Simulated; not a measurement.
A set of 12 reactions (redistribution), with CCSD(T)/CBS values in kJ/mol:

| reaction | ΔE |
| --- | --- |
| `C[S][Zn][NH2]` + `CO[SiH](N)F` → `[NH2][Zn][NH2]` + `CO[SiH](F)SC` | 75.6 |
| `FB[SiH2]Cl` + `[SiH3][SiH2][NH][GeH3]` → `Cl[SiH2][NH][GeH3]` + `FB[SiH2][SiH3]` | -35.3 |
| `[F][In]([SH])[Br]` + `N[SiH2]CF` → `[NH2][In]([F])[Br]` + `FC[SiH2]S` | 65.0 |
| `F[SiH](F)S[SiH2]Cl` + `CN[CH2][GeH3]` → `CNC[SiH2]Cl` + `F[SiH](F)[S][GeH3]` | 2.7 |
| `CC(C)O[SiH](F)F` + `BO[SiH2]F` → `F[SiH2]O[SiH](F)F` + `BOC(C)C` | -35.4 |
| `B[SiH](C)CF` + `BC=NB` → `B[SiH](B)CF` + `B/C=N/C` | 190.7 |
| `OCBBr` + `NB(F)Cl` → `FBBr` + `NB(Cl)CO` | -7.6 |
| `O[SiH]([SiH3])Cl` + `BCC(C)N` → `N[SiH]([SiH3])Cl` + `BCC(C)O` | 41.7 |
| `[NH2][Ga]([SH])[SH]` + `CO[SiH2][SnH3]` → `C[O][Ga]([SH])[SH]` + `N[SiH2][SnH3]` | 26.9 |
| `[CH3][AlH][B](C)F` + `BBC=N` → `CB(F)BC=N` + `[BH2][AlH][CH3]` | 5.0 |
| `C[SiH]1[O][AlH]1` + `BCC(O)[SiH3]` → `C[SiH]1[O][Al]1[OH]` + `BCC[SiH3]` | -230.3 |
| `[NH2][SnH]([OH])[SiH2]F` + `FC[SiH2]F` → `F[SiH2]C[SiH2]F` + `[NH2][SnH]([OH])[F]` | -195.6 |

Program: an electronic-structure code. Geometries: PBE0-D4/def2-TZVP. ΔE: electronic, gas phase. CCSD(T)/CBS is the MP2 limit (def2-TZVPP, def2-QZVPP) plus CCSD(T) − MP2 in def2-TZVPP, frozen cores. This one scheme is used for every species. DFT in def2-TZVPP. B3LYP here is the variant with VWN-RPA as its local correlation; programs differ in this. Elements past krypton have def2 core potentials. For Br, Ga, Ge, In, Sn outer-core shells are correlated without core-valence functions, which leaves a few kJ/mol of doubt a bond. Scalar relativity is left out up to krypton. Each species was taken in one conformer, which may not be the lowest.

Question: Give the mean, mean absolute and largest difference (level minus CCSD(T)/CBS, kJ/mol) for: PBE-D4, PBE0-D4, ωB97M-V, B2PLYP, PBE, r2SCAN, PBE0, B3LYP, HF/def2-TZVPP, CCSD(T)/def2-TZVPP, MP2/def2-QZVPP, SCS-MP2/def2-QZVPP, MP2/CBS(def2), CCSD/CBS(def2). (Estimate.)

Answer: Computed: 
| level | mean | mean absolute | largest |
| --- | --- | --- | --- |
| PBE-D4 | 2.6 | 7.2 | 24.8 |
| PBE0-D4 | 2.5 | 4.6 | 17.6 |
| ωB97M-V | 1.7 | 3.4 | 8.0 |
| B2PLYP | 1.1 | 2.8 | 7.2 |
| PBE | 2.8 | 6.9 | 25.6 |
| r2SCAN | 1.6 | 3.6 | 12.1 |
| PBE0 | 2.7 | 4.6 | 18.1 |
| B3LYP | 3.5 | 5.4 | 18.7 |
| HF/def2-TZVPP | 3.3 | 7.8 | 25.1 |
| CCSD(T)/def2-TZVPP | -0.6 | 1.8 | 4.7 |
| MP2/def2-QZVPP | -1.7 | 3.7 | -13.0 |
| SCS-MP2/def2-QZVPP | -1.1 | 1.9 | -6.3 |
| MP2/CBS(def2) | -1.4 | 3.7 | -13.3 |
| CCSD/CBS(def2) | 0.7 | 1.1 | 3.9 |

The largest T1 diagnostic in the set is 0.017, for `BC=NB` (customary mark 0.02).

CCSD(T)/CBS is a level of theory with its own doubt, and the functionals carry their triple-zeta basis error, so these figures describe this set and don't rank the functionals.

Wall times of runs on species here (4 to 15 atoms): PBE-D4/def2-TZVPP single point (48 runs), 1.1 to 5.5 s each on 2 to 4 threads, plus one NVIDIA H100 GPU for 2 of the runs; B97M-V/def2-TZVPP single point (31 runs), 3.2 to 18 s each on 2 to 4 threads; wB97M-V/def2-TZVPP single point (48 runs), 4 to 21 s each on 2 to 4 threads, plus one NVIDIA H100 GPU for 2 of the runs; MP2/def2-QZVPP single point (44 runs), 2.9 to 54 s each on 2 to 4 threads, plus one NVIDIA H100 GPU for 4 of the runs; PBE0-D4/def2-TZVP relaxation (48 runs), 13 s to 3.7 min each on 2 to 4 threads, plus one NVIDIA H100 GPU for 5 of the runs; CCSD(T)/def2-TZVPP single point (46 runs), 3 s to 17 min each on 2 to 4 threads, plus one NVIDIA H100 GPU for 5 of the runs. They ran on various AMD EPYC, Arm Neoverse and Intel Xeon processors (where recorded). Some hosts and some GPUs were shared with other jobs. The program was a development build.
